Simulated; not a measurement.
Basis-set extrapolation for C2H9OPSi, SMILES `C[SiH](C)OP` (PBE0-D4/def2-TZVP geometry, frozen core). Multiplicity 1, RHF reference.

|  | def2-TZVPP | def2-QZVPP |
| --- | --- | --- |
| HF | -785.677356 | -785.704885 |
| MP2 correlation | -0.869610 | -0.932850 |
| CCSD(T) correlation | -0.966152 | not run |

Energies in hartree. Use E(X) = E(∞) + A·exp(−7.88·√X) for Hartree–Fock and E(X) = E(∞) + B·X^(−2.97) for correlation, with X = 3 and 4, and add CCSD(T) minus MP2 of the smaller set to the MP2 limit.

Q: What is the CCSD(T) energy at the basis-set limit?

A: HF limit: -785.704885 + (-0.027529) × 0.13774 = -785.70868. MP2 limit: -0.932850 + (-0.063240) × 0.74074 = -0.97969. Higher-order term: -0.966152 − (-0.869610) = -0.09654. Total: -786.78491 hartree, 371.3 kJ/mol below CCSD(T)/def2-TZVPP.

Wall times of runs on this molecule (14 atoms): PBE0-D4/def2-TZVPP single point, 15 s; CCSD(T)/def2-TZVPP single point, 9.3 min. They ran on 4 threads of AMD EPYC 9R14. The hosts were shared with other jobs. The program was a development build.
